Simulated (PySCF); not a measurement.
A GIAO shielding run with PySCF (density fitting, non-relativistic, gas phase) on `O=C(O)[Si]1(O)SC=CS1`, C3H4O3S2Si:

```
$ OMP_NUM_THREADS=1 python probes_run.py task.json out

{"job": {"kind": "nmr", "xc": "PBE0", "basis": "pcSseg-1"}, "charge": 0, "multiplicity": 1}
O      2.864867     1.146869     0.120075
C      2.055253     0.251900     0.125593
O      2.364911    -1.011820     0.363401
Si     0.214543     0.641932    -0.230471
O      0.155135     2.233185    -0.512624
S     -0.631484    -0.466505    -1.860283
C     -2.037074    -1.022129    -0.984813
C     -2.244054    -0.797910     0.307955
S     -1.145570     0.090863     1.334639
H      3.318657    -1.120381     0.530276
H      0.934192     2.788075    -0.468747
H     -2.732730    -1.577366    -1.589617
H     -3.121033    -1.156228     0.818153
```

Hardware: 1 thread of an Arm Neoverse N1, shared host. The job also computes population analyses, field gradients, ring-centre shieldings.

Question: How large is the calculation?

Answer: 92 electrons, 194 basis functions and 1079 auxiliary functions.

Question: How long does it take, and how much memory does it need?

Answer: 73 s of wall time, with 15 SCF cycles and 5 response iterations; peak memory 0.86 GiB. Times on a shared host scatter by some tens of per cent.
